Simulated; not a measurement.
Results of a calculation; reference values are marked as such.
The mean radii <r> (bohr) of the occupied orbitals of an atom or ion are listed with their occupations. Level of theory: Dirac Kohn-Sham, PBEsol, spin-unpolarised, spherical densities, finite nucleus; Fermi nuclear charge, rms radius of each element as measured or else 0.836 A^(1/3) + 0.57 fm (a radial shooting solver on a logarithmic mesh with Libxc functionals).

| orbital | occ. | <r> |
|---|---|---|
| 1s1/2 | 2 | 0.01035 |
| 2s1/2 | 2 | 0.04246 |
| 2p1/2 | 2 | 0.03320 |
| 2p3/2 | 4 | 0.04605 |
| 3s1/2 | 2 | 0.1121 |
| 3p1/2 | 2 | 0.1039 |
| 3p3/2 | 4 | 0.1268 |
| 3d3/2 | 4 | 0.1082 |
| 3d5/2 | 6 | 0.1145 |
| 4s1/2 | 2 | 0.2408 |
| 4p1/2 | 2 | 0.2364 |
| 4p3/2 | 4 | 0.2786 |
| 4d3/2 | 4 | 0.2704 |
| 4d5/2 | 6 | 0.2818 |
| 4f5/2 | 6 | 0.2615 |
| 4f7/2 | 8 | 0.2668 |
| 5s1/2 | 2 | 0.4790 |
| 5p1/2 | 2 | 0.4879 |
| 5p3/2 | 4 | 0.5721 |
| 5d3/2 | 4 | 0.6090 |
| 5d5/2 | 6 | 0.6350 |
| 6s1/2 | 2 | 0.9922 |
| 6p1/2 | 2 | 1.065 |
| 5f5/2 | 5.57143 | 0.7564 |
| 5f7/2 | 7.42857 | 0.7745 |
| 6p3/2 | 4 | 1.295 |
| 6d3/2 | 2.4 | 1.714 |
| 7s1/2 | 2 | 2.470 |
| 6d5/2 | 3.6 | 1.836 |
| 7p1/2 | 0.666667 | 3.072 |
| 7p3/2 | 1.33333 | 4.148 |

Name the element and its charge. Open shells, if any, are shared by 2j + 1.

Answer. Z = 109, meitnerium, charge 0: Mt in [Rn] 5f13 6d6 7s2 7p2. The 1s radius gives Z: for a bare nucleus <r> = (2 gamma + 1)/(2Z) with gamma = sqrt(1 - (Z/c)^2), 0.01015 bohr for Z = 109, and screening makes it slightly larger (0.01035 here). The occupations add up to 109, and the charge is Z minus that.

The calculation behind this took 0.21 s on one thread (processor not recorded).
